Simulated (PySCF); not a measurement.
# Electronic absorption of Cu(THT)(SH)

Compound: Cu(THT)(SH), C4H9CuS2 (singlet state).
Geometry (PBE0-D3(BJ)/def2-SVP, Å), atoms numbered from 1 in this order:
```
atom  x, y, z in Å
Cu1   -1.2625   -0.6361   -1.8087
S2    -1.2821   -0.6943    0.4129
C3    -0.8259    1.0734    0.7268
C4     0.6378    1.0714    1.1602
C5     1.3233   -0.1073    0.4797
C6     0.4232   -1.3069    0.7144
H7    -1.5031    1.4734    1.4934
H8    -0.9839    1.6268   -0.2085
H9     1.1133    2.0312    0.9073
H10    0.7013    0.9524    2.2539
H11    1.4149    0.0762   -0.6042
H12    2.3344   -0.2854    0.8775
H13    0.6110   -2.1487    0.0346
H14    0.4768   -1.6672    1.7531
S15   -1.0257   -0.4268   -3.9251
H16   -2.1871   -1.0662   -4.2009
```

Computed, not measured: TDDFT CAM-B3LYP/def2-SVPD, vertical, gas phase, core orbitals frozen in the response (PySCF).

| state | E (eV) | λ (nm) | ν̃ (cm⁻¹) | f | main configurations (H = HOMO, L = LUMO) |
| --- | --- | --- | --- | --- | --- |
| S1 | 4.48 | 276.6 | 36150 | 0.042 | H→L (30%), H→L+1 (27%), H→L+3 (17%) |
| S2 | 4.75 | 260.9 | 38330 | 0.027 | H→L (36%), H→L+2 (25%), H→L+1 (17%) |
| S3 | 4.86 | 255.1 | 39200 | 0.019 | H→L+2 (37%), H→L+1 (28%), H→L+3 (8%) |
| S4 | 5.22 | 237.4 | 42120 | 0.026 | H-1→L (41%), H-1→L+1 (23%), H-2→L (15%) |
| S5 | 5.51 | 225.1 | 44420 | 0.084 | H-1→L+1 (35%), H-1→L (19%), H-1→L+3 (15%) |
| S6 | 5.63 | 220.2 | 45410 | 0.021 | H-2→L (19%), H-1→L+2 (19%), H-2→L+1 (17%) |
| S7 | 5.65 | 219.4 | 45580 | 0.029 | H-1→L+2 (36%), H-2→L (12%), H-3→L (8%) |
| S8 | 5.73 | 216.4 | 46210 | 0.011 | H→L+3 (23%), H→L+7 (17%), H→L+9 (16%) |
| S9 | 5.88 | 210.9 | 47410 | 0.0041 | H-3→L+1 (17%), H-3→L (17%), H-3→L+2 (16%) |
| S10 | 5.97 | 207.7 | 48150 | 0.0014 | H-5→L (57%) |
| S11 | 5.98 | 207.5 | 48200 | 0.0020 | H-4→L (49%), H-5→L+1 (9%), H-5→L+2 (9%) |
| S12 | 6.01 | 206.3 | 48460 | 0.0009 | H-4→L+1 (28%), H-3→L (16%), H-3→L+1 (13%) |
| S13 | 6.06 | 204.5 | 48890 | 0.0088 | H-5→L+1 (42%), H-4→L (15%), H-5→L+2 (12%) |
| S14 | 6.07 | 204.3 | 48960 | 0.0026 | H-4→L+1 (21%), H-3→L (13%), H-4→L+2 (12%) |
| S15 | 6.20 | 200.1 | 49980 | 0.020 | H→L+3 (21%), H→L+7 (16%), H→L+5 (10%) |

Triplets (Tamm–Dancoff): T1 4.23 eV, H→L (31%), H→L+1 (23%), H→L+3 (20%); T2 4.45 eV, H→L+1 (40%), H→L (36%); T3 4.73 eV, H→L+2 (55%), H→L+3 (11%); T4 4.80 eV, H-1→L (24%), H-1→L+2 (16%), H-1→L+1 (13%).

The lowest singlet comes at 277 nm (432 kJ/mol) in the ultraviolet; it is of moderate strength; its leading configuration is HOMO→LUMO (30%). The strongest level in the table is S5 at 5.51 eV (225 nm, f = 0.084). S10/S11 and S13/S14 lie within about 0.01 eV of each other in each set. Löwdin shares by element: HOMO sulfur 78% or more, copper 14%, hydrogen 8% or more; LUMO sulfur 33% or more, copper 21%, carbon 14% or more (atoms not listed hold the other 32%). The oscillator strengths of these states sum to 0.300; summed over the whole spectrum of an exact calculation they would give the number of electrons, 94 (Thomas–Reiche–Kuhn). Orbital energies (eV): HOMO-3 -9.11, HOMO-2 -8.84, HOMO-1 -7.83, HOMO -6.89, LUMO 0.26, LUMO+1 0.37, LUMO+2 0.71. Weighted by f, the mean energy of these states is 5.34 eV. Only the lowest 15 singlets were computed, as vertical energies without vibronic structure.

Hardware: an Arm Neoverse V2 with one thread, shared host. Cost: 1.9 min (with the writing of density and orbital grids), 1.4 GiB resident at most.
